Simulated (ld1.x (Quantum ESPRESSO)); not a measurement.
**Mg (Z = 12) PAW: all-electron and pseudo phase curves**

```
Element                 : Mg (Z = 12)
Generator               : ld1.x (Quantum ESPRESSO) 7.5
Type                    : PAW
Functional              : LDA (PZ)
Relativity              : scalar-relativistic
Frozen core             : [He]
Valence charge          : 10
Reference configuration : 2s2 2p6 3s1 3p0 (charge +1)
Partial waves           : 2s (bound): rcut 1.15, rcutus 1.55 bohr; 3s (bound): rcut 1.15, rcutus 1.55 bohr; 2p (bound): rcut 1.25, rcutus 1.35 bohr; 3p (bound, empty): rcut 1.25, rcutus 1.35 bohr; 3d channel at 0.5 Ry: rcut 1.15, rcutus 1.25 bohr
Local potential         : all-electron potential smoothed inside 1.15 bohr (lloc = -1)
Core correction         : Bessel-smoothed model core, default radius (core density twice the valence density)
Augmentation charge     : PSQ, inside the norm-conserving radii
```

The phase is arctan(r·u′/u) with u = r·R(r), unwrapped; energies in Ry, scanned from -8 to 5 Ry. A pole is an energy at which the radial function vanishes at the test radius. The pseudo phase is shifted by a multiple of π to meet the all-electron one at the reference energy, and phase errors are pseudo minus all-electron; the curves can meet again beyond the range given. Levels narrower than the energy grid can be missing from the lists of poles.

Question: For each channel, where are the poles, and over which energies does the pseudopotential scatter like the atom?

Answer:

```
channel  radius (bohr)  reference energy (Ry)  poles, all-electron  poles, pseudo  unbroken range about the reference energy with phases within 0.05 rad  phase error 1 Ry above the reference energy (rad)
      s           1.71                  -0.85                -6.33    -6.32, 2.36                                                           -1.0 to -0.6                                             -0.645
      p           1.71                  -0.53                -3.88          -3.88                                                        the whole range                                             -0.001
      d           1.71                   0.50                 none           none                                                        the whole range                                             +0.001
```

The ghost test of this file was not conclusive. Its overlap operator is not positive definite in a basis up to 400 Ry (lowest eigenvalue s -768.10), so the file is unfit for use: the generalised eigenproblem breaks down once the basis is large enough, and its test numbers describe a broken file.

Phases in the s channel:

```tsv
E (Ry)	all-electron	pseudo
-8.00	1.291	1.313
-7.76	1.275	1.299
-7.52	1.251	1.278
-7.28	1.214	1.244
-7.04	1.137	1.175
-6.80	0.870	0.935
-6.56	-1.021	-1.012
-6.32	-1.578	-1.570
-6.08	-1.688	-1.672
-5.84	-1.736	-1.716
-5.60	-1.766	-1.743
-5.36	-1.787	-1.761
-5.12	-1.805	-1.776
-4.88	-1.820	-1.789
-4.64	-1.834	-1.801
-4.40	-1.848	-1.812
-4.16	-1.862	-1.823
-3.92	-1.877	-1.834
-3.68	-1.892	-1.846
-3.44	-1.908	-1.859
-3.20	-1.925	-1.872
-2.96	-1.944	-1.887
-2.72	-1.965	-1.904
-2.48	-1.988	-1.923
-2.24	-2.015	-1.945
-2.00	-2.045	-1.971
-1.76	-2.080	-2.002
-1.52	-2.121	-2.038
-1.28	-2.170	-2.077
-1.04	-2.230	-2.540
-0.80	-2.302	-2.304
-0.56	-2.392	-2.442
-0.32	-2.505	-2.670
-0.08	-2.647	-3.024
0.16	-2.822	-3.475
0.40	-3.031	-3.880
0.64	-3.262	-4.157
0.88	-3.492	-4.334
1.12	-3.701	-4.451
1.36	-3.877	-4.533
1.60	-4.018	-4.593
1.84	-4.131	-4.640
2.08	-4.221	-4.677
2.32	-4.294	-4.707
2.56	-4.353	-4.733
2.80	-4.402	-4.755
3.04	-4.443	-4.775
3.28	-4.479	-4.793
3.52	-4.509	-4.809
3.76	-4.535	-4.824
4.00	-4.559	-4.838
4.24	-4.580	-4.852
4.48	-4.598	-4.865
4.72	-4.615	-4.878
4.96	-4.631	-4.890
```

Timing: the run behind this took 1.7 s (wall time) on one thread (processor not recorded).
